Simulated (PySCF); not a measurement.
# Checking a proposed structure

A compound C$_{5}$H$_{12}$Si gives the data below (simulated from a calculation) and was assigned the structure `C1CC[SiH2]CC1`.

¹³C{¹H} NMR (computed): δ 23.3 (CH3, 2C), 18.1 (CH), -4.2 (CH2, 2C).

¹H NMR (500 MHz, computed): δ 2.83 (m, 1H), 1.29 (d, 6H), 0.54 (m, 1H), 0.50 (m, 2H), 0.41 (m, 2H).

All values are calculated (PySCF 2.14): σ from GIAO-PBE0/pcSseg-1, structure optimised with GFN2-xTB. A single conformation, non-relativistic Hamiltonian, isolated molecule, fast rotation and ring inversion assumed for equivalent nuclei.

Shifts are taken against calculated references (same method and geometry level): TMS for ¹H (31.72 ppm), ¹³C (186.93 ppm).

Q: Compare with the shifts computed for the proposed structure, pairing carbons in order of shift.

A: Mapped SMILES: `[CH2:1]1[CH2:2][CH2:3][SiH2:4][CH2:5][CH2:6]1`. Each H is labelled by its parent atom.

```tsv
atom	computed for proposal	given list	difference
C1	33.6	23.3	+10.3
C2	29.5	23.3	+6.2
C6	29.5	18.1	+11.4
C3	11.3	-4.2	+15.5
C5	11.3	-4.2	+15.5
```

The rms difference is 12.3 ppm and the largest +15.5 ppm at C3 (sp3 CH2 bonded to Si). The carbon types in order of shift don't match either: CH2, CH2, CH2, CH2, CH2 for the proposal against CH3, CH3, CH, CH2, CH2 in the data. The proposal doesn't fit.

Q: Which isomer fits?

A: SMILES CC(C)[SiH]1CC1.

Carbon types of the structure: 1 × CH, 2 × CH2, 2 × CH3, leaving 1 H on heteroatoms. δC 23.3: methyl carbon; a saturated carbon with 1 carbon neighbour and no heteroatom attached. δC -4.2: three-membered-ring carbon; carbons of three-membered rings are unusually shielded. δH 0.54: hydrogen on an sp3 CH bonded to Si; an electropositive neighbour shields it, as in TMS itself. δH 0.50, 0.41: hydrogen on a three-membered-ring carbon; cyclopropane-type protons are shielded by the ring.

Other isomers checked: C[C@H]1C[Si@@H](C)C1 (rms 13.3 ppm); C[C@@H]1C[SiH2][C@@H]1C (rms 13.4 ppm).

The shifts were computed for this structure.

Shifts are as computed. Against solution values, carbons near 30 ppm lie about +3 ppm off and those near 130 ppm about +5 ppm. Of 1309 compounds with measured shifts, 239 miss one by over three times the rms of a fit or turn the order of signals round; such compounds aren't used in these exercises. No couplings were computed; multiplicities are counted from neighbouring protons, with m where these are inequivalent, close in shift, in a saturated or five-membered ring or joined by F or P, and br s for small geminal =CH2 splittings.

Cost: 4 timed runs behind this (PBE0/pcSseg-1 NMR shielding; inputs of 18 atoms) needed 20 to 76 s of wall time each, on one thread of Arm Neoverse N1 or Intel Xeon at 2.5 GHz (where recorded). Some hosts were shared, so the times are rough.
